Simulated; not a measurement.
Gas-phase electronic energies from the program, PBE0-D4/def2-TZVP geometries. CCSD(T)/CBS is the MP2 limit (def2-TZVPP, def2-QZVPP) plus CCSD(T) − MP2 in def2-TZVPP, frozen cores. This one scheme is used for every species, atoms too. DFT in def2-TZVPP. No spin–orbit coupling; open shells (•) take unrestricted orbitals. Spin–orbit coupling would lower the free atoms: a little for C, O. Scalar relativity is left out up to krypton. One conformer a species, not always the lowest.

`O/C=[N]/[ZnH]` → C• + 3 H• + N• + O• + Zn (atom)  (atomization)

Problem. What is ΔE at CCSD(T)/CBS? (Estimate.)

Solution. The calculation gave: +24.05 eV.

Problem. What do these levels give: r2SCAN-D4, B97M-V, r2SCAN, LC-ωPBE, CCSD/def2-TZVPP, CCSD(T)/def2-TZVPP? (Estimate.)

Solution. The program gave: r2SCAN-D4 24.33, B97M-V 24.09, r2SCAN 24.30, LC-ωPBE 24.43, CCSD/def2-TZVPP 22.70, CCSD(T)/def2-TZVPP 23.28 eV.

Largest T1 diagnostic among the species: 0.017.

In def2-TZVPP, CCSD(T) changes the Hartree–Fock value by +7.90 eV (the triples alone add +0.57 eV) and MP2 by +8.73 eV; breaking electron pairs costs correlation energy, which Hartree–Fock lacks. The D4 term adds +0.18 eV with B3LYP and +0.10 eV with PBE0; it sums over pairs of atoms, weighted by their polarisabilities, and B3LYP, whose exchange is more repulsive, gets the larger term.

B3LYP here is the variant with VWN-RPA as its local correlation; programs differ in this.

For atomizations the MP2-based limit and the directly extrapolated one differ by several kJ/mol either way, and by 10 to 25 for some Ge, Se and Sn compounds, so smaller differences from it don't rank the levels.

Wall times of runs on species here (7 atoms): LC-wPBE/def2-TZVPP single point, 1.8 s; PBE0-D4/def2-TZVPP single point, 2 s; r2SCAN-D4/def2-TZVPP single point, 3.1 s; B97M-V/def2-TZVPP single point, 4.6 s; PBE0-D4/def2-TZVP relaxation, 27 s; PBE0-D4/def2-TZVP vibrational analysis, 69 s. They ran on 2 threads of Intel Xeon 6975P-C. The hosts were shared with other jobs. The program was a development build.
